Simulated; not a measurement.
A CCSD(T) single point on C$_{3}$H$_{9}$ClFNOSn (`C[O][Sn]([F])([Cl])[N](C)C`).

```yaml
crystal:
  periodic: [false, false, false]
  atoms:
    - {symbol: C, position_ang: [2.146449, 1.730260, 0.888437]}
    - {symbol: O, position_ang: [1.841138, 0.400655, 1.260926]}
    - {symbol: Sn, position_ang: [0.000570, -0.194699, 1.296621]}
    - {symbol: F, position_ang: [0.103073, -1.834888, 2.267700]}
    - {symbol: Cl, position_ang: [-1.343090, 1.228932, 2.509700]}
    - {symbol: N, position_ang: [-0.718868, -0.381982, -0.548109]}
    - {symbol: C, position_ang: [0.074239, -1.133194, -1.499526]}
    - {symbol: C, position_ang: [-2.145557, -0.510864, -0.750053]}
    - {symbol: H, position_ang: [1.697396, 2.463238, 1.568311]}
    - {symbol: H, position_ang: [1.822961, 1.959981, -0.134009]}
    - {symbol: H, position_ang: [3.232171, 1.840941, 0.936728]}
    - {symbol: H, position_ang: [1.141310, -0.994033, -1.309642]}
    - {symbol: H, position_ang: [-0.139892, -2.211365, -1.484539]}
    - {symbol: H, position_ang: [-0.131069, -0.766347, -2.512687]}
    - {symbol: H, position_ang: [-2.406688, -0.128533, -1.744441]}
    - {symbol: H, position_ang: [-2.695523, 0.082027, -0.016290]}
    - {symbol: H, position_ang: [-2.497719, -1.550629, -0.688928]}
basis:
  gaussian: {orbitals: def2-SVP}
correlation: {method: ccsd_t}
```

```sh
$ dft run in.yaml --threads 3 --pin off --events-out ev --progress --plain --backend cuda
```

Output of the program, abridged:

```
Functional definition: HF
1803 factors; integrals over basis functions are off by at most 1.5e-3 eV
mean field evaluation 1: about -27752.6204 eV, gradient 4.7e1 eV
mean field evaluation 2: about -27752.8857 eV, gradient 4.8e1 eV
mean field evaluation 4: about -27757.8676 eV, gradient 4.5e0 eV
mean field evaluation 8: about -27757.9424 eV, gradient 3.3e-1 eV
mean field -27757.94278987 eV, -1020.0855825182 hartree, gradient 2.2e-6 eV, S^2 0.000000; 0 other end points of the search recorded, 0 dependent functions left out
15 core orbitals not correlated: weight in the atoms' cores, before any rotation towards them, 1.000 or more for the frozen orbitals, at most 0.000 for the correlated occupied ones
reference -27757.94278987 eV, -1020.0855825182 hartree; 30, 30 occupied and 128, 128 virtual orbitals, 1803 factors
second order -33.01716245 eV of doubles, -0.00000000 eV of singles
cycle   1  -33.84716769 eV  change   -8.3e-1 eV  update   1.4e-1
cycle   2  -34.65667269 eV  change   -8.1e-1 eV  update   4.1e-2
cycle   3  -34.88938901 eV  change   -2.3e-1 eV  update   2.2e-2
cycle   4  -34.88823908 eV  change    1.1e-3 eV  update   5.3e-3
cycle   5  -34.88414773 eV  change    4.1e-3 eV  update   2.4e-3
cycle   6  -34.88477170 eV  change   -6.2e-4 eV  update   8.9e-4
cycle   7  -34.88440040 eV  change    3.7e-4 eV  update   3.4e-4
cycle   8  -34.88426722 eV  change    1.3e-4 eV  update   1.3e-4
cycle   9  -34.88431961 eV  change   -5.2e-5 eV  update   5.6e-5
perturbative correction -0.91364168 eV, -0.0335757123 hartree
Total energy: -27793.74075115 eV, -1021.4011333306 hartree
```

Run time 2.1 s (3 threads of an AMD EPYC 7R13 on a shared host and a share of an NVIDIA H100 80 GB); peak host memory 0.81 GiB.

Correlation energy per correlated electron: -0.597 eV. T1 diagnostic: 0.0114.
